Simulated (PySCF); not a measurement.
Computed with PBE0-D3(BJ)/def2-TZVP (PySCF 2.14.0). Gas-phase values, no solvent. 

Reference species (SMILES): `[SiH3][C][SiH3]` (neutral, multiplicity 3).

- dipole moment: 0.00 D
- highest occupied spin orbital: -7.29 eV

Changed species: `[SiH3][C]B` (X = boryl, multiplicity 3; the reference has X = silyl, multiplicity 3).

Problem. Predict the effect on the dipole moment and highest occupied spin orbital.

Solution. the dipole moment rises by 0.67 D, to 0.67 D; the highest occupied spin orbital goes up by 0.61 eV, to -6.68 eV.
